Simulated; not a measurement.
Reactions of F₂H₄O₂Si₂, SMILES `O[Si](O)(F)[SiH2]F`.

Program: an electronic-structure code. Geometries: PBE0-D4/def2-TZVP. ΔE: electronic, gas phase. CCSD(T)/CBS adds triple-zeta CCSD(T) − MP2 to the extrapolated MP2 energy (def2 sets, frozen cores). This one scheme is used for every species. Functionals use def2-TZVPP. For Ga, Se outer-core shells are correlated without core-valence functions, which leaves a few kJ/mol of doubt a bond. Scalar relativity is left out up to krypton. One conformer a species, not always the lowest.

```json
{"reaction": "`O[Si](O)(F)[SiH2]F` + `BC(=C)O` → `BC(=C)O[SiH2]F` + `O[SiH](O)F`", "r2SCAN-D4 (kJ/mol)": "-115", "PBE0-D4 (kJ/mol)": "-103", "B2PLYP (kJ/mol)": "-123", "CCSD/CBS(def2) (kJ/mol)": "-125"}
{"reaction": "`O[Si](O)(F)[SiH2]F` + `C=C[SiH3]` → `C=C[SiH2][Si](O)(O)F` + `F[SiH3]`", "r2SCAN-D4 (kJ/mol)": "-9", "PBE0-D4 (kJ/mol)": "-9", "B2PLYP (kJ/mol)": "-6", "CCSD/CBS(def2) (kJ/mol)": "-8"}
{"reaction": "`O[Si](O)(F)[SiH2]F` + `BNC` → `BN(C)[SiH2]F` + `O[SiH](O)F`", "r2SCAN-D4 (kJ/mol)": "-69", "PBE0-D4 (kJ/mol)": "-60", "B2PLYP (kJ/mol)": "-75", "CCSD/CBS(def2) (kJ/mol)": "-79"}
{"reaction": "`O[Si](O)(F)[SiH2]F` + `C#CNC` → `C#CN(C)[SiH2]F` + `O[SiH](O)F`", "r2SCAN-D4 (kJ/mol)": "-87", "PBE0-D4 (kJ/mol)": "-78", "B2PLYP (kJ/mol)": "-95", "CCSD/CBS(def2) (kJ/mol)": "-96"}
{"reaction": "`O[Si](O)(F)[SiH2]F` + `B[SiH2]O` → `B[SiH2]O[SiH2]F` + `O[SiH](O)F`", "r2SCAN-D4 (kJ/mol)": "-149", "PBE0-D4 (kJ/mol)": "-137", "B2PLYP (kJ/mol)": "-158", "CCSD/CBS(def2) (kJ/mol)": "-160"}
{"reaction": "`O[Si](O)(F)[SiH2]F` + CH₃OH → `CO[SiH2]F` + `O[SiH](O)F`", "r2SCAN-D4 (kJ/mol)": "-133", "PBE0-D4 (kJ/mol)": "-119", "B2PLYP (kJ/mol)": "-142", "CCSD/CBS(def2) (kJ/mol)": "-140"}
{"reaction": "`O[Si](O)(F)[SiH2]F` + `N[SiH](F)F` → `F[SiH2]N[SiH](F)F` + `O[SiH](O)F`", "r2SCAN-D4 (kJ/mol)": "-93", "PBE0-D4 (kJ/mol)": "-84", "B2PLYP (kJ/mol)": "-100", "CCSD/CBS(def2) (kJ/mol)": "-101"}
{"reaction": "`O[Si](O)(F)[SiH2]F` + `[BH2][GaH2]` → `F[SiH2][GaH2]` + `B[Si](O)(O)F`", "r2SCAN-D4 (kJ/mol)": "-7", "PBE0-D4 (kJ/mol)": "-8", "B2PLYP (kJ/mol)": "-11", "CCSD/CBS(def2) (kJ/mol)": "-9"}
{"reaction": "`O[Si](O)(F)[SiH2]F` + H₂Se → `O[Si](O)(F)[SeH]` + `F[SiH3]`", "r2SCAN-D4 (kJ/mol)": "-76", "PBE0-D4 (kJ/mol)": "-71", "B2PLYP (kJ/mol)": "-77", "CCSD/CBS(def2) (kJ/mol)": "-80"}
```

(1) Give the CCSD(T)/CBS values in the same order. (An estimate is asked.)

Largest T1 diagnostic: 0.014, for `[BH2][GaH2]`.

Results:

(1) The program gave: -123, -10, -79, -96, -157, -138, -100, -8, -80 kJ/mol.

Wall times of runs on species here (3 to 14 atoms): PBE0-D4/def2-TZVPP single point (22 runs), 0.55 to 15 s each on 2 to 4 threads, plus one NVIDIA H100 GPU for one of the runs; r2SCAN-D4/def2-TZVPP single point (22 runs), 1.3 to 18 s each on 2 to 4 threads, plus one NVIDIA H100 GPU for one of the runs; CCSD(T)/def2-TZVPP single point (22 runs), 1.4 s to 6.1 min each on 2 to 4 threads, plus one NVIDIA H100 GPU for 3 of the runs; PBE0-D4/def2-TZVP relaxation (22 runs), 2.8 s to 2.7 min each on 2 to 4 threads, plus one NVIDIA H100 GPU for one of the runs; PBE0-D4/def2-TZVP vibrational analysis (17 runs), 4.5 s to 6.5 min each on 2 to 4 threads. They ran on various AMD EPYC, Arm Neoverse and Intel Xeon processors (where recorded). Some hosts and some GPUs were shared with other jobs. The program was a development build.
